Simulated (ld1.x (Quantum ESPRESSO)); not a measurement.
# Co: TM pseudisation with Wu–Cohen, scalar-relativistic reference atom.

Input for ld1.x (Quantum ESPRESSO) 7.5:

```
&input
   title='Co', zed=27., rel=1, dft='WC', iswitch=3,
   config='[Ar] 3d7 4s2 4p0',
   nld=3, rlderiv=1.25, eminld=-10.0, emaxld=5.0, deld=0.04
 /
 &inputp
   pseudotype=2, tm=.true., lloc=1,
   nlcc=.false.,
   file_pseudopw='Co.UPF', file_wfcaegen='ae.wfc', file_wfcncgen='nc.wfc', file_beta='beta', file_chi='chi'
 /
3
3S  1  0   2.00   0.00  0.85  0.85  0.0
3D  3  2   7.00   0.00  1.15  1.15  0.0
3P  2  1   6.00   0.00  0.85  0.85  0.0
 &test
   configts(1)='3s2 3p6 3d7 4s2 4p0'
 /
```

Command:

```bash
ld1.x < Co.in > Co.out
```

The program printed (shortened: banner, matrices, multipoles, cross overlaps and the repeated all-electron block are left out):

```
Program LD1 v.7.5
     --------------------------- All-electron run ----------------------------

     Co
     scalar relativistic calculation

     atomic number is 27.00
     dft =WC   lsd =0 sic =0 latt =0  beta=0.20 tr2=1.0E-14
     Exchange-correlation= WC
                           (   1   4  11   4   0   0   0)
     mesh =1193 r(mesh) =  99.89935 a.u. xmin = -7.00 dx = 0.01250
     1 Ry =  13.60569312 eV, c = 137.03599908

     n l     nl                  e(Ry)          e(Ha)          e(eV)
     1 0     1S 1( 2.00)      -557.9187      -278.9594     -7590.8708
     2 0     2S 1( 2.00)       -66.0439       -33.0219      -898.5728
     2 1     2P 1( 6.00)       -56.5922       -28.2961      -769.9764
     3 0     3S 1( 2.00)        -7.5106        -3.7553      -102.1876
     3 1     3P 1( 6.00)        -4.8182        -2.4091       -65.5551
     3 2     3D 1( 7.00)        -0.6054        -0.3027        -8.2369
     4 0     4S 1( 2.00)        -0.4046        -0.2023        -5.5048
     4 1     4P 1( 0.00)        -0.0906        -0.0453        -1.2327

     final scf error:  5.7E-15 reached in  27 iterations

     Etot =   -2785.448441 Ry,   -1392.724220 Ha,  -37897.956695 eV

     Ekin =    2821.382273 Ry,    1410.691137 Ha,   38386.861392 eV
     Encl =   -6673.982381 Ry,   -3336.991191 Ha,  -90804.156191 eV
     Eh   =    1184.920154 Ry,     592.460077 Ha,   16121.659985 eV
     Exc  =    -117.768486 Ry,     -58.884243 Ha,   -1602.321881 eV

     normalization and overlap integrals

     s(1S/1S) =  1.000000  <r> =   0.0562  <r2> =    0.0042  r(max) =   0.0366
     s(2S/2S) =  1.000000  <r> =   0.2556  <r2> =    0.0771  r(max) =   0.2131
     s(2P/2P) =  1.000000  <r> =   0.2250  <r2> =    0.0622  r(max) =   0.1723
     s(3S/3S) =  1.000000  <r> =   0.7740  <r2> =    0.6922  r(max) =   0.6648
     s(3P/3P) =  1.000000  <r> =   0.8162  <r2> =    0.7871  r(max) =   0.6816
     s(3D/3D) =  1.000000  <r> =   1.0716  <r2> =    1.5581  r(max) =   0.6648
     s(4S/4S) =  1.000000  <r> =   2.8689  <r2> =    9.6056  r(max) =   2.3202
     s(4P/4P) =  1.000000  <r> =   4.3741  <r2> =   23.3523  r(max) =   3.1714

     ------------------------ End of All-electron run ------------------------

     --------------------- Generating NC pseudopotential ---------------------

      Generating local pot.: lloc=1, matching radius rcloc =   0.8500

      Wfc   3S  rcut= 0.843  Using Troullier-Martins method

      Wfc   3D  rcut= 1.138  Using Troullier-Martins method

     ------------------- End of pseudopotential generation -------------------

     Computing logarithmic derivative in   1.24974
     Computing logarithmic derivative in   1.24974
     Computing the partial wave expansion
     R is outside the sphere for l=    0 j= 0.00
       no projector for channel:   1
     R is outside the sphere for l=    2 j= 0.00

     ---------------------- Testing the pseudopotential ----------------------

     Co
     scalar relativistic calculation

     atomic number is 27.00   valence charge is 17.00
     dft =WC   lsd =0 sic =0 latt =0  beta=0.20 tr2=1.0E-14
     mesh =1193 r(mesh) =  99.89935 xmin = -7.00 dx = 0.01250

     n l     nl             e AE (Ry)        e PS (Ry)    De AE-PS (Ry)
     1 0     3S   1( 2.00)       -7.51065       -7.51082        0.00017
     2 1     3P   1( 6.00)       -4.81821       -4.81835        0.00014
     3 2     3D   1( 7.00)       -0.60540       -0.60540        0.00000
     2 0     4S   1( 2.00)       -0.40459       -0.41029        0.00570  !
     3 1     4P   1( 0.00)       -0.09060       -0.09103        0.00043

     eps = 6.5E-15  iter = 24

     Etot =   -2785.448441 Ry,   -1392.724220 Ha,  -37897.956695 eV
     Etotps =  -289.347057 Ry,    -144.673529 Ha,   -3936.767266 eV

     Ekin =     157.828073 Ry,      78.914037 Ha,    2147.360334 eV
     Encl =    -646.121164 Ry,    -323.060582 Ha,   -8790.926282 eV
     Ehrt =     249.303469 Ry,     124.651734 Ha,    3391.946489 eV
     Ecxc =     -29.061165 Ry,     -14.530583 Ha,    -395.397296 eV
     Epseu=     -21.296270 Ry,     -10.648135 Ha,    -289.750512 eV

     ---------------------- End of pseudopotential test ----------------------
```

Generation and configuration tests took about 1.5 s on one core of a shared server CPU.

Transferability test of the new file with ld1.x, input:

```
&input
   title='Co', zed=27., rel=1, dft='WC', iswitch=2,
   config='[Ar] 3d7 4s2 4p0'
 /
 &test
   file_pseudo='Co.UPF', nconf=8,
   configts(1)='3s2 3p6 3d7 4s2 4p0',
   configts(2)='3s2 3p6 3d7 4s1 4p0',
   configts(3)='3s2 3p6 3d7 4s0 4p0',
   configts(4)='3s2 3p6 3d6 4s0 4p0',
   configts(5)='3s2 3p6 3d7 4s1 4p1',
   configts(6)='3s2 3p6 3d7 4s0 4p1',
   configts(7)='3s2 3p6 3d5 4s0 4p0',
   configts(8)='3s2 3p5 3d7 4s2 4p0'
 /
```

```bash
ld1.x < Co.test.in > Co.test.out
```

Pseudopotential blocks of its output, shortened (energy terms left out):

```
     ---------------------- Testing the pseudopotential ----------------------

     n l     nl             e AE (Ry)        e PS (Ry)    De AE-PS (Ry)
     1 0     3S   1( 2.00)       -7.51065       -7.51082        0.00017
     2 1     3P   1( 6.00)       -4.81821       -4.81835        0.00014
     3 2     3D   1( 7.00)       -0.60540       -0.60540        0.00000
     2 0     4S   1( 2.00)       -0.40459       -0.41029        0.00570  !
     3 1     4P   1( 0.00)       -0.09060       -0.09103        0.00043

     eps = 6.8E-15  iter = 24

     Etot =   -2785.448441 Ry,   -1392.724220 Ha,  -37897.956695 eV
     Etotps =  -289.347057 Ry,    -144.673529 Ha,   -3936.767267 eV

     ---------------------- End of pseudopotential test ----------------------

          ---------------------- Testing the pseudopotential ----------------------

     n l     nl             e AE (Ry)        e PS (Ry)    De AE-PS (Ry)
     1 0     3S   1( 2.00)       -8.16068       -8.16473        0.00405
     2 1     3P   1( 6.00)       -5.46931       -5.47331        0.00400
     3 2     3D   1( 7.00)       -1.25058       -1.25476        0.00418
     2 0     4S   1( 1.00)       -0.93822       -0.94763        0.00941  !
     3 1     4P   1( 0.00)       -0.54353       -0.54593        0.00240

     eps = 5.7E-15  iter = 16

     Etot =   -2784.782339 Ry,   -1392.391169 Ha,  -37888.893918 eV
     Etotps =  -288.673367 Ry,    -144.336683 Ha,   -3927.601240 eV
     dEtot_ae =       0.666102 Ry
     dEtot_ps =       0.673691 Ry,   Delta E=      -0.007589 Ry

     ---------------------- End of pseudopotential test ----------------------

          ---------------------- Testing the pseudopotential ----------------------

     n l     nl             e AE (Ry)        e PS (Ry)    De AE-PS (Ry)
     1 0     3S   1( 2.00)       -8.91081       -8.91982        0.00902  !
     2 1     3P   1( 6.00)       -6.22017       -6.22904        0.00887  !
     3 2     3D   1( 7.00)       -1.98893       -1.99842        0.00949  !
     2 0     4S   1( 0.00)       -1.52349       -1.53742        0.01394  !
     3 1     4P   1( 0.00)       -1.06309       -1.06821        0.00511  !

     eps = 8.7E-15  iter = 12

     Etot =   -2783.556447 Ry,   -1391.778224 Ha,  -37872.214813 eV
     Etotps =  -287.435750 Ry,    -143.717875 Ha,   -3910.762611 eV
     dEtot_ae =       1.891993 Ry
     dEtot_ps =       1.911307 Ry,   Delta E=      -0.019314 Ry

     ---------------------- End of pseudopotential test ----------------------

          ---------------------- Testing the pseudopotential ----------------------

     n l     nl             e AE (Ry)        e PS (Ry)    De AE-PS (Ry)
     1 0     3S   1( 2.00)      -10.32801      -10.34167        0.01367  !
     2 1     3P   1( 6.00)       -7.62003       -7.63351        0.01348  !
     3 2     3D   1( 6.00)       -3.32022       -3.33112        0.01090  !
     2 0     4S   1( 0.00)       -2.36308       -2.38421        0.02113  !
     3 1     4P   1( 0.00)       -1.80631       -1.81422        0.00791  !

     eps = 5.9E-15  iter = 14

     Etot =   -2780.919906 Ry,   -1390.459953 Ha,  -37836.342846 eV
     Etotps =  -284.788661 Ry,    -142.394331 Ha,   -3874.747127 eV
     dEtot_ae =       4.528534 Ry
     dEtot_ps =       4.558396 Ry,   Delta E=      -0.029862 Ry

     ---------------------- End of pseudopotential test ----------------------

          ---------------------- Testing the pseudopotential ----------------------

     n l     nl             e AE (Ry)        e PS (Ry)    De AE-PS (Ry)
     1 0     3S   1( 2.00)       -7.64613       -7.64882        0.00269
     2 1     3P   1( 6.00)       -4.95406       -4.95674        0.00268
     3 2     3D   1( 7.00)       -0.73683       -0.73944        0.00261
     2 0     4S   1( 1.00)       -0.48858       -0.49589        0.00731  !
     3 1     4P   1( 1.00)       -0.15399       -0.15529        0.00130

     eps = 2.7E-15  iter = 17

     Etot =   -2785.123520 Ry,   -1392.561760 Ha,  -37893.535918 eV
     Etotps =  -289.016450 Ry,    -144.508225 Ha,   -3932.269127 eV
     dEtot_ae =       0.324921 Ry
     dEtot_ps =       0.330607 Ry,   Delta E=      -0.005686 Ry

     ---------------------- End of pseudopotential test ----------------------

          ---------------------- Testing the pseudopotential ----------------------

     n l     nl             e AE (Ry)        e PS (Ry)    De AE-PS (Ry)
     1 0     3S   1( 2.00)       -8.27579       -8.28296        0.00717  !
     2 1     3P   1( 6.00)       -5.58448       -5.59161        0.00713  !
     3 2     3D   1( 7.00)       -1.36022       -1.36750        0.00728  !
     2 0     4S   1( 0.00)       -1.00555       -1.01665        0.01111  !
     3 1     4P   1( 1.00)       -0.60317       -0.60676        0.00359

     eps = 6.9E-15  iter = 14

     Etot =   -2784.383280 Ry,   -1392.191640 Ha,  -37883.464449 eV
     Etotps =  -288.267000 Ry,    -144.133500 Ha,   -3922.072338 eV
     dEtot_ae =       1.065160 Ry
     dEtot_ps =       1.080057 Ry,   Delta E=      -0.014897 Ry

     ---------------------- End of pseudopotential test ----------------------

          ---------------------- Testing the pseudopotential ----------------------

     n l     nl             e AE (Ry)        e PS (Ry)    De AE-PS (Ry)
     1 0     3S   1( 2.00)      -11.93793      -11.95465        0.01672  !
     2 1     3P   1( 6.00)       -9.20860       -9.22506        0.01646  !
     3 2     3D   1( 5.00)       -4.84911       -4.85686        0.00775  !
     2 0     4S   1( 0.00)       -3.30716       -3.33817        0.03101  !
     3 1     4P   1( 0.00)       -2.66340       -2.67496        0.01156  !

     eps = 8.2E-15  iter = 11

     Etot =   -2776.850617 Ry,   -1388.425309 Ha,  -37780.977345 eV
     Etotps =  -280.709310 Ry,    -140.354655 Ha,   -3819.244722 eV
     dEtot_ae =       8.597824 Ry
     dEtot_ps =       8.637748 Ry,   Delta E=      -0.039924 Ry

     ---------------------- End of pseudopotential test ----------------------

          ---------------------- Testing the pseudopotential ----------------------

     n l     nl             e AE (Ry)        e PS (Ry)    De AE-PS (Ry)
     1 0     3S   1( 2.00)       -8.73464       -8.73439       -0.00026
     2 1     3P   1( 5.00)       -6.02741       -6.02531       -0.00210
     3 2     3D   1( 7.00)       -1.73801       -1.73954        0.00154
     2 0     4S   1( 2.00)       -1.08084       -1.09071        0.00987  !
     3 1     4P   1( 0.00)       -0.63853       -0.63968        0.00116

     eps = 7.7E-15  iter = 14

     Etot =   -2780.049583 Ry,   -1390.024792 Ha,  -37824.501496 eV
     Etotps =  -283.947476 Ry,    -141.973738 Ha,   -3863.302216 eV
     dEtot_ae =       5.398858 Ry
     dEtot_ps =       5.399582 Ry,   Delta E=      -0.000724 Ry

     ---------------------- End of pseudopotential test ----------------------
```
